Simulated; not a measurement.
```xyz
8

N     1.056    0.373   -1.373
B     0.320    0.154   -0.222
N     0.234    0.395    1.200
C    -0.720   -0.307    0.683
O    -1.790   -0.867    1.203
H     1.908    0.905   -1.373
H     0.785    0.017   -2.272
H    -1.793   -0.671    2.154
```

Charge 0, multiplicity 1.

(1) List the PBE0/def2-TZVPP orbital energies in eV. (Estimate.)

## Answers

(1) The calculation gave: Occupied: -524.25, -391.49, -391.00, -280.55, -184.96, -30.70, -26.29, -24.54, -17.61, -14.73, -14.61, -13.61, -12.63, -12.47, -10.00, -9.63, -7.98, -7.17. Lowest empty: 0.42, 0.75, 0.99, 2.32, 2.33, 2.66, 3.27, 4.01.
